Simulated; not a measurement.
```yaml
crystal:
  periodic: [false, false, false]
  atoms:
    - {symbol: W, position_ang: [1.317258, -0.814835, -0.130859]}
    - {symbol: W, position_ang: [0.875097, 2.085566, -0.809374]}
    - {symbol: W, position_ang: [-1.451058, 0.496179, 0.254647]}
    - {symbol: O, position_ang: [2.945373, -1.343224, 0.790793]}
    - {symbol: O, position_ang: [-0.494409, -1.178684, 0.458359]}
    - {symbol: O, position_ang: [-1.373969, 1.199883, 1.827074]}
    - {symbol: O, position_ang: [-0.969980, 2.089000, -0.912944]}
    - {symbol: O, position_ang: [-3.034603, -0.621134, 0.079846]}
    - {symbol: O, position_ang: [1.817278, -2.280402, 1.047514]}
    - {symbol: O, position_ang: [1.318483, -1.330278, -1.776416]}
    - {symbol: O, position_ang: [-3.207795, 0.717653, -0.548118]}
    - {symbol: O, position_ang: [2.258324, 0.980284, -0.280533]}
basis:
  gaussian: {orbitals: def2-TZVPD, initial_orbitals: start.molden}
total_charge: -1
magnetization: {spin_polarized: true, initial_magnetization: 3}
hamiltonian: {xc: pbe0, dispersion: d4}
scf: {omitted_lower_state_checks: [starts]}
output: {orbitals: {seedname: orbitals}}
```

The file start.molden holds the orbitals of an earlier run on this structure, at another level or in another basis.

```sh
$ dft run in.yaml --threads 4 --pin off --events-out ev --progress --plain --max-ram 6963MiB
```

Q: Does this run fit into the memory that it is given?

A: No. It has 489 basis functions, and the program plans for 8 GiB where 7 GiB are given.

Timing: the PBE0-D4/def2-TZVPD single point behind this (12 atoms in its input) lasted 23 s of wall time on 4 threads of Arm Neoverse N1. The host was shared, and the program was a development build.
